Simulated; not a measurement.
`[CH3][Ta]([OH])([OH])=[S]` + NH₃ → `[NH2][Ta]([OH])([OH])=[S]` + CH₄  (ligand exchange at a Ta–C bond)

Isolated molecules relaxed with PBE0-D4/def2-TZVP; ΔE leaves out vibrations. CCSD(T)/CBS adds triple-zeta CCSD(T) − MP2 to the extrapolated MP2 energy (def2 sets, frozen cores). This one scheme is used for every species. DFT in def2-TZVPP. B3LYP here is the variant with VWN-RPA as its local correlation; programs differ in this. HSE06 is defined as in plane-wave codes. Elements past krypton have def2 core potentials. For Ta outer-core shells are correlated without core-valence functions, which leaves a few kJ/mol of doubt a bond. Each species was taken in one conformer, which may not be the lowest.

```
             level  ΔE (kcal/mol)  difference from CCSD(T)/CBS
       LDA (SPW92)          -24.1                         -0.7
            PBE-D4          -23.6                         -0.2
         revPBE-D4          -23.8                         -0.4
           BLYP-D4          -25.0                         -1.6
         r2SCAN-D4          -24.5                         -1.1
           PBE0-D4          -23.6                         -0.2
          B3LYP-D4          -24.9                         -1.5
        r2SCANh-D4          -24.4                         -1.0
        r2SCAN0-D4          -24.2                         -0.8
          HSE06-D4          -23.5                         -0.1
          BHLYP-D4          -25.1                         -1.7
      CAM-B3LYP-D4          -25.3                         -1.9
           ωB97X-V          -24.3                         -0.9
           ωB97M-V          -23.8                         -0.4
            B2PLYP          -24.8                         -1.4
          PBE-QIDH          -23.9                         -0.5
               PBE          -23.6                         -0.2
              BLYP          -24.9                         -1.5
            r2SCAN          -24.5                         -1.1
             B3LYP          -24.9                         -1.5
           r2SCANh          -24.4                         -1.0
           r2SCAN0          -24.3                         -0.9
             HSE06          -23.6                         -0.2
             BHLYP          -25.2                         -1.8
           LC-ωPBE          -24.5                         -1.1
RPA@PBE/def2-TZVPP          -23.2                          0.2
       HF/def2-SVP          -26.7                         -3.3
      MP2/def2-SVP          -26.5                         -3.1
     CCSD/def2-SVP          -25.8                         -2.4
  CCSD(T)/def2-SVP          -25.9                         -2.5
     HF/def2-TZVPP          -25.6                         -2.2
SCS-MP2/def2-TZVPP          -24.3                         -0.9
   CCSD/def2-TZVPP          -23.6                         -0.2
CCSD(T)/def2-TZVPP          -23.6                         -0.2
     HF/def2-QZVPP          -25.4                         -2.0
    MP2/def2-QZVPP          -23.9                         -0.5
SCS-MP2/def2-QZVPP          -24.1                         -0.7
      HF/CBS(def2)          -25.4                         -2.0
     MP2/CBS(def2)          -23.9                         -0.5
    CCSD/CBS(def2)          -23.5                         -0.1
       CCSD(T)/CBS          -23.4                            0
```

What do rigid-rotor, harmonic-oscillator terms from PBE0-D4/def2-TZVP frequencies (298.15 K, 1 bar) make of the CCSD(T)/CBS value? (An estimate is asked.)

Computed: ΔZPE = 0.0 kcal/mol, ΔH = -23.5 kcal/mol, ΔS = -11 J/(mol·K), ΔG = -22.7 kcal/mol.

Largest T1 diagnostic among the species: 0.020, so the coupled-cluster value is less sure than usual.

In def2-TZVPP, CCSD(T) changes the Hartree–Fock value by +2.0 kcal/mol (the triples alone add +0.0 kcal/mol) and MP2 changes it by +1.6 kcal/mol. At CCSD(T), def2-SVP lies −2.5 kcal/mol from the extrapolated value and def2-TZVPP −0.1 kcal/mol. Leaving LDA and LC-ωPBE aside and taking each functional with its dispersion term where it has one, the values spread over 1.8 kcal/mol, from CAM-B3LYP-D4 to HSE06-D4.

CCSD(T)/CBS has its own doubt, a few kJ/mol and more with outer-core shells, so smaller differences from it don't rank the levels.

Wall times of runs on species here (4 to 10 atoms): revPBE-D4/def2-TZVPP single point (4 runs), 0.25 to 3.5 s each on 2 to 4 threads; BHLYP-D4/def2-TZVPP single point (4 runs), 0.25 to 5.5 s each on 2 to 4 threads; r2SCAN0-D4/def2-TZVPP single point (4 runs), 0.5 to 8 s each on 2 to 4 threads; r2SCANh-D4/def2-TZVPP single point (4 runs), 0.7 to 9.5 s each on 2 to 4 threads; CCSD(T)/def2-SVP single point (4 runs), 0.2 to 17 s each on 2 to 4 threads; PBE0-D4/def2-TZVP vibrational analysis (4 runs), 1.7 s to 2.9 min each on 2 to 4 threads, plus one NVIDIA H100 GPU for one of the runs. The processor was AMD EPYC 7R13 (where recorded). Some hosts and some GPUs were shared, so the times are rough. The program was a development build.
